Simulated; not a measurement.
Results of a calculation; reference values are marked as such.
Charge is removed step by step from the 3d5/2 level of Ds, starting from [Ar] 3d(3/2: 4, 5/2: 6) 4s2 4p6 4d10 4f14 5s2 5p6 5d10 5f14 6s2 6p6 6d9 7s1. Level of theory: Dirac Kohn-Sham, LDA (Slater exchange, Perdew-Wang correlation), spin-unpolarised, spherical densities, point nucleus; open shells fill j = l - 1/2 first (a radial shooting solver on a logarithmic mesh with Libxc functionals).

\begin{tabular}{lrrr}
removed (e) & E - E(0) (eV) & eigenvalue (eV) & E minus straight line (eV) \\ \hline
0 & 0.000 & -5787.2 & 0.000 \\
0.25 & 1450.5 & -5817.0 & -11.271 \\
0.5 & 2908.5 & -5847.0 & -15.066 \\
0.75 & 4374.0 & -5877.2 & -11.326 \\
1 & 5847.1 & -5907.7 & 0.000 \\
\end{tabular}

Removing the whole electron costs 5847.1 eV by Delta-SCF, against 5787.2 eV from minus the eigenvalue at the starting occupation. Slater's transition state (half an electron removed) gives 5847.0 eV. Integrating minus the eigenvalue over the occupation (Janak's theorem) gives 5847.1 eV. The mean slope of the eigenvalue, de/dn, is 121 eV per electron.

Cost: 5 timed runs behind this took 0.2 to 0.21 s of wall time each (median 0.21 s), on one thread (processor not recorded).
